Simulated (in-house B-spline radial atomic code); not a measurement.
How numerical settings move a run on Md3+, [Rn] 5f12. Computed with a B-spline radial code for spherical atoms: Dirac-Hartree-Fock, average of configuration, Fermi nucleus of rms radius 5.89206 fm.

Command:
```bash
python run_scf.py task.json out
```
Settings of the sound reference run:
```
Z                101
electrons        98
configuration    [Rn] 5f12
hamiltonian      dirac
method           hf
spin_polarised   False
nucleus          fermi
rms_radius       5.892057
mass_number      258
atomic_mass      258.0984
speed_of_light   137.036
knot_spacing     0.22
spline_order     8
gauss_points     12
box_radius       16.22
max_iterations   70
damping          0.5
damped_steps     3
diis_vectors     10
tolerance        1e-08
start            Thomas-Fermi
```

Cost of the run: 1.4 s on 1 thread of Intel(R) Xeon(R) 6975P-C, with other jobs on the host.

It converges in 11 iterations to -35791.440098 hartree, with 5f7/2 at -42.8677 eV. The other runs change the listed settings, some to values that make no sense; their results aren't properties of the atom or ion. Radii are in bohr (the nuclear one in fm), a minus after a letter asks for a j subshell, and «unchanged» means within 1e-8 hartree. The run stops when the residual is below 10 × tolerance × max(1, Z/10), or a noise floor if that is larger, and the energy moves by less than 1e-8 × √|E| hartree; so very loose and very tight tolerances often act alike.

```tsv
changed settings	outcome
box_radius = 64.88	converged in 11 iterations, energy unchanged
electrons = 99, configuration = [Rn] 5f12 7s-1, max_iterations = 50	stopped with error: j subshells need the Dirac Hamiltonian and l > 0
damped_steps = 30	converged in 23 iterations, energy unchanged, 5f7/2 level +1.6e-05 eV
box_radius = 3.24	converged in 10 iterations, energy +2.25e-01 hartree from the reference, 5f7/2 level +2.6e+00 eV (the program warns: 5f7/2 reaches the box edge; 5d3/2 reaches the box edge)
gauss_points = 6, max_iterations = 75, damped_steps = 1, tolerance = 1e-05	converged in 9 iterations, energy +3.26e-07 hartree from the reference, 5f7/2 level +2.8e-04 eV
knot_spacing = 0.4, box_radius = 64.88, first_knot = 9.9e-05, max_iterations = 8	not converged after 8 iterations, last residual 4.3e-04, last energy +6.50e-02 hartree from the reference
box_radius = 4.87	converged in 10 iterations, energy +1.73e-03 hartree from the reference, 5f7/2 level +5.0e-02 eV (the program warns: 5f7/2 reaches the box edge; 6s1/2 reaches the box edge)
box_radius = 1.62	converged in 9 iterations, energy +3.04e+01 hartree from the reference, 5f7/2 level +8.0e+01 eV (the program warns: 5f7/2 has a positive eigenvalue: unbound, held by the box; 6p1/2 has a positive eigenvalue: unbound, held by the box)
first_knot = 0.0099, max_iterations = 3, damped_steps = 0, diis_vectors = 2	not converged after 3 iterations, last residual 3.5e-01, last energy +5.21e+01 hartree from the reference
box_radius = 0.97	converged in 9 iterations, energy +3.83e+02 hartree from the reference, 5f7/2 level +4.8e+02 eV (the program warns: 5f7/2 has a positive eigenvalue: unbound, held by the box; 5p3/2 has a positive eigenvalue: unbound, held by the box)
damped_steps = 8	converged in 13 iterations, energy unchanged, 5f7/2 level +5.0e-05 eV
speed_of_light = 90.92339	converged in 11 iterations to -35467.5735 hartree, a different physical problem
box_radius = 8.11	converged in 11 iterations, energy +6.00e-08 hartree from the reference, 5f7/2 level +4.5e-06 eV
max_iterations = 8	not converged after 8 iterations, last residual 2.7e-04, last energy +1.92e-06 hartree from the reference
electrons = 99, configuration = [Rn] 5f12 1f1, max_iterations = 75	stopped with error: there is no 1f shell
box_radius = 0.65	converged in 8 iterations, energy +1.92e+03 hartree from the reference, 5f7/2 level +1.7e+03 eV (the program warns: 5f7/2 has a positive eigenvalue: unbound, held by the box; 4d3/2 has a positive eigenvalue: unbound, held by the box)
```

Task: What happens with gauss_points = 8, first_knot = 9.9e-06, max_iterations = 75, diis_vectors = 20?

Result: Converged in 11 iterations, energy +4.56e-06 hartree from the reference.

Task: What happens with damped_steps = 0?

Result: Converged in 9 iterations, energy unchanged, 5f7/2 level +9.7e-06 eV.

Task: What happens with max_iterations = 5?

Result: Not converged after 5 iterations, last residual 1.6e-02, last energy +2.04e-03 hartree from the reference.

Task: What happens with max_iterations = 2?

Result: Not converged after 2 iterations, last residual 4.4e-01, last energy +4.31e+00 hartree from the reference.
